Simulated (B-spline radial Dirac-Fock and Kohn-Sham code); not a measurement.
# Sg⁷⁴⁺: eigenvalues, ΔSCF and the reference

System: the Sg⁷⁴⁺ ion in the configuration [Ar] 3d10 4s2 4p2 (predicted ground configuration).

The density-functional columns are spherical, spin-unpolarised Dirac-Kohn-Sham results without Breit or QED terms: −ε is minus the orbital energy of the initial state and ΔSCF the difference of two total energies. The reference in the last column comes from relaxed Dirac-Fock hole states (ΔSCF) with Breit and QED corrections and a finite nucleus. All numbers are from an atomic code on a B-spline grid, in eV; a selection of levels is shown. For the 1s level of heavy atoms much of the gap between ΔSCF and the reference is the Breit and QED part, -1228.1 eV here; for other levels the error of the functional can be larger.

| level | LDA −ε | LDA ΔSCF | Dirac-Fock |
| --- | --- | --- | --- |
| K (1s) | 170207.2 | 171252.9 | 170003.2 |
| L1 (2s) | 37771.5 | 38015.6 | 37987.0 |
| L2 (2p1/2) | 36876.4 | 37190.6 | 36976.7 |
| L3 (2p3/2) | 28879.5 | 29109.1 | 29072.1 |
| M1 (3s) | 13467.4 | 13565.9 | 13622.0 |
| M2 (3p1/2) | 13056.9 | 13163.0 | 13171.0 |
| M3 (3p3/2) | 11069.4 | 11159.2 | 11189.2 |
| M4 (3d3/2) | 10451.2 | 10555.9 | 10540.0 |
| M5 (3d5/2) | 10080.9 | 10180.9 | 10175.7 |
| N1 (4s) | 6633.6 | 6683.8 | 6661.5 |
| N2,3 (4p) | 5976.6 | 6024.0 | 6008.1 |

Values without a named source are computed, but for edge energies of neutral atoms, which are taken from tables.
